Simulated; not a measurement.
All-electron atom: Zr+ in [Kr] 4d2 5s1 (the NIST ground configuration). Method: Dirac Kohn-Sham, PBE, spin-unpolarised, spherical densities, finite nucleus; open shells fill j = l - 1/2 first; Fermi nuclear charge, rms radius 4.2694 fm; computed with a radial shooting solver on a logarithmic mesh with Libxc functionals.

Normalised radial functions P(r) = r R(r) (large component), r in bohr:

| r | 3d3/2 | 4d3/2 | 4d5/2 |
|---|---|---|---|
| 0.005294 | 0.0002 | 0.0001 | 0.0000 |
| 0.006114 | 0.0004 | 0.0001 | 0.0001 |
| 0.007061 | 0.0005 | 0.0001 | 0.0001 |
| 0.008154 | 0.0008 | 0.0002 | 0.0002 |
| 0.009417 | 0.0012 | 0.0003 | 0.0003 |
| 0.01088 | 0.0018 | 0.0004 | 0.0004 |
| 0.01266 | 0.0027 | 0.0007 | 0.0006 |
| 0.01462 | 0.0039 | 0.0010 | 0.0009 |
| 0.01689 | 0.0058 | 0.0015 | 0.0013 |
| 0.0195 | 0.0085 | 0.0022 | 0.0020 |
| 0.02252 | 0.0125 | 0.0032 | 0.0029 |
| 0.02601 | 0.0183 | 0.0046 | 0.0043 |
| 0.03004 | 0.0265 | 0.0067 | 0.0063 |
| 0.03469 | 0.0382 | 0.0097 | 0.0091 |
| 0.04007 | 0.0546 | 0.0138 | 0.0131 |
| 0.04627 | 0.0774 | 0.0196 | 0.0187 |
| 0.05344 | 0.1087 | 0.0275 | 0.0263 |
| 0.06172 | 0.1509 | 0.0381 | 0.0367 |
| 0.07127 | 0.2066 | 0.0522 | 0.0504 |
| 0.08231 | 0.2789 | 0.0703 | 0.0681 |
| 0.09506 | 0.3701 | 0.0930 | 0.0904 |
| 0.1098 | 0.4819 | 0.1206 | 0.1176 |
| 0.1268 | 0.6144 | 0.1529 | 0.1495 |
| 0.1464 | 0.7652 | 0.1890 | 0.1853 |
| 0.1691 | 0.9284 | 0.2267 | 0.2229 |
| 0.1953 | 1.0946 | 0.2631 | 0.2593 |
| 0.2255 | 1.2505 | 0.2935 | 0.2902 |
| 0.2605 | 1.3805 | 0.3127 | 0.3101 |
| 0.3008 | 1.4680 | 0.3147 | 0.3132 |
| 0.3474 | 1.4983 | 0.2938 | 0.2937 |
| 0.4012 | 1.4628 | 0.2459 | 0.2476 |
| 0.4634 | 1.3616 | 0.1694 | 0.1730 |
| 0.5351 | 1.2035 | 0.0657 | 0.0712 |
| 0.618 | 1.0058 | -0.0600 | -0.0528 |
| 0.7138 | 0.7905 | -0.1995 | -0.1911 |
| 0.8243 | 0.5810 | -0.3422 | -0.3332 |
| 0.952 | 0.3969 | -0.4761 | -0.4670 |
| 1.099 | 0.2496 | -0.5885 | -0.5801 |
| 1.28 | 0.1382 | -0.6715 | -0.6647 |
| 1.478 | 0.0707 | -0.7097 | -0.7048 |
| 1.707 | 0.0321 | -0.7077 | -0.7051 |
| 1.971 | 0.0127 | -0.6702 | -0.6699 |
| 2.277 | 0.0043 | -0.6051 | -0.6068 |
| 2.629 | 0.0012 | -0.5217 | -0.5250 |
| 3.037 | 0.0003 | -0.4287 | -0.4330 |
| 3.507 | 0.0001 | -0.3337 | -0.3384 |
| 4.05 | 0.0000 | -0.2436 | -0.2482 |
| 4.678 | 0.0000 | -0.1654 | -0.1693 |
| 5.402 | 0.0000 | -0.1034 | -0.1065 |
| 6.239 | 0.0000 | -0.0587 | -0.0609 |
| 7.205 | 0.0000 | -0.0297 | -0.0310 |
| 8.321 | 0.0000 | -0.0131 | -0.0138 |
| 9.61 | 0.0000 | -0.0050 | -0.0053 |
| 11.1 | 0.0000 | -0.0016 | -0.0017 |

3d3/2: eigenvalue -182.69 eV, 0 radial nodes, <r> = 0.450 bohr, 90 % of the charge inside 0.725 bohr. 4d3/2: eigenvalue -10.030 eV, 1 radial node at r = 0.579 bohr, <r> = 2.13 bohr, 90 % of the charge inside 3.44 bohr. 4d5/2 (empty): eigenvalue -9.889 eV, 1 radial node at r = 0.583 bohr, <r> = 2.15 bohr, 90 % of the charge inside 3.47 bohr.

Time and hardware: the calculation behind this took 0.11 s (wall time) on one thread of Arm Neoverse V2. The host was shared with other jobs, which can slow a run.
